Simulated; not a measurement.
Program: an electronic-structure code.

input.yaml

```yaml
crystal:
  periodic: [false, false, false]
  atoms:
    - { symbol: S, position_ang: [-1.533366, -0.474195, -0.490913] }
    - { symbol: Ga, position_ang: [0.506847, 0.020593, 0.190025] }
    - { symbol: Br, position_ang: [1.688796, -1.781146, 1.005604] }
    - { symbol: H, position_ang: [-1.818072, 0.799177, -0.857192] }
    - { symbol: H, position_ang: [1.155805, 1.43557, 0.152476] }
basis:
  gaussian: { orbitals: def2-SVP }
hamiltonian:
  xc: b3lyp
  dispersion: d4
neb:
  order_check: false
  images: 7
  f_tol: 0.05
  max_iterations: 8
  optimiser: lbfgs
  climbing: immediate
  final_atoms:
    - { symbol: S, position_ang: [-1.05458769, 1.08128326, -0.11819546] }
    - { symbol: Ga, position_ang: [-0.13656655, -1.661168, 1.23585282] }
    - { symbol: Br, position_ang: [2.08897623, -1.02667292, 0.43985519] }
    - { symbol: H, position_ang: [-1.19088728, 0.46322276, -1.31400139] }
  initial_path: idpp
```

Run as:

```bash
$ dft run input.yaml --threads 2 --pin off --max-ram 3072MiB --backend cpu --events-out ev --progress --plain --runs-dir out
```

Problem. What does the program answer?

Solution. The input was rejected before any iteration.

```
Error: invalid value for `neb.final_atoms`: lists 4 atoms but crystal.atoms has 5 — the final endpoint must contain the same atoms in the same order
```

Cost: the B3LYP-D4/def2-SVP path search behind this (5 atoms in its input) lasted 0.02 s of wall time on 2 threads of AMD EPYC 9R45 (Zen 5). The host was shared with other jobs. The program was a development build.
